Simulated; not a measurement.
Q: The actinium ion Ac2+ is in [Rn] 7s1. Calculated with a radial shooting solver on a logarithmic mesh with Libxc functionals: scalar-relativistic Kohn-Sham, PBEsol, spin-polarised, spherical densities, finite nucleus; Fermi nuclear charge, rms radius of each element as measured or else 0.836 A^(1/3) + 0.57 fm. Open shells are filled with parallel spins first. One electron is removed from 5d, 6p, 7s, 6s in turn, with full relaxation. Which removal costs least, and what does each cost?

A: 7s 17.665 eV; 6p 38.815 eV; 6s 60.429 eV; 5d 102.84 eV. The 7s electron leaves first.

Timing: 5 timed runs behind this took 0.24 to 0.25 s of wall time each (median 0.24 s), on one thread (processor not recorded).
